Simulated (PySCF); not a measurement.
Species: C4H4FNSe.
Atom-mapped SMILES: `[N:1]#[C:2][C@:3]1([F:4])[CH2:5][CH2:6][Se:7]1` (hydrogens: H8, H9 on C5; H10, H11 on C6)

Method used: core-valence-separated Tamm–Dancoff BHandHLYP/aug-pcX-1 (pcseg-1 on H, def2-SVPD on Se) in PySCF, non-relativistic, gas phase, PBE0-D3(BJ)/def2-SVP geometry.

Computed nitrogen K-edge spectrum, Gaussian lines of 0.4 eV full width, highest printed point 100; it ends one width below the last computed root. Absolute energies from this functional tend to lie a few eV below measured edges; no shift was applied.

(photon energy (eV), absorption): (396.4, 0), (396.5, 2), (396.6, 9), (396.7, 26), (396.8, 55), (396.9, 83), (397.0, 98), (397.1, 100), (397.2, 98), (397.3, 90), (397.4, 67), (397.5, 38), (397.6, 15), (397.7, 4), (397.8, 1), (397.9, 0), (398.0, 0), (398.1, 0), (398.2, 0), (398.3, 0), (398.4, 0), (398.5, 0), (398.6, 0), (398.7, 0), (398.8, 0), (398.9, 0), (399.0, 0), (399.1, 0), (399.2, 0), (399.3, 0), (399.4, 0), (399.5, 0), (399.6, 0), (399.7, 0), (399.8, 0), (399.9, 0), (400.0, 0), (400.1, 0), (400.2, 0), (400.3, 0), (400.4, 0), (400.5, 0), (400.6, 1), (400.7, 2), (400.8, 4), (400.9, 4), (401.0, 3), (401.1, 2), (401.2, 1), (401.3, 0), (401.4, 0), (401.5, 0), (401.6, 0), (401.7, 0), (401.8, 0), (401.9, 0), (402.0, 0), (402.1, 0), (402.2, 0), (402.3, 1), (402.4, 2), (402.5, 3)

Question: Assign the maxima to core holes.

Answer: 2 maxima:
- 397.1 eV: N1 (nitrile nitrogen), 396.96 eV, f = 0.063, 1s→π*, 67 % of the height at the exact maximum; N1 (nitrile nitrogen), 397.29 eV, f = 0.060, 33 % of the height at the exact maximum
- 400.9 eV: N1 (nitrile nitrogen), 400.88 eV, f = 0.003, 100 % of the height at the exact maximum

Roots within 0.03 eV on the same or equivalent atoms count as one line; shares under 12 % aren't listed.

Vibrational structure and lifetime widths aren't in the curve. The ionisation threshold wasn't computed; near and above it a finite basis only mimics Rydberg series and continuum. The BHandHLYP/aug-pcX-1 (pcseg-1 on H, def2-SVPD on Se) calculation is non-relativistic and has no spin–orbit coupling, an omission that weighs most on selenium.

One conformer stands for the species.

The PySCF run behind this (11 atoms in its input) needed 42 s of wall time on one thread (processor not recorded).
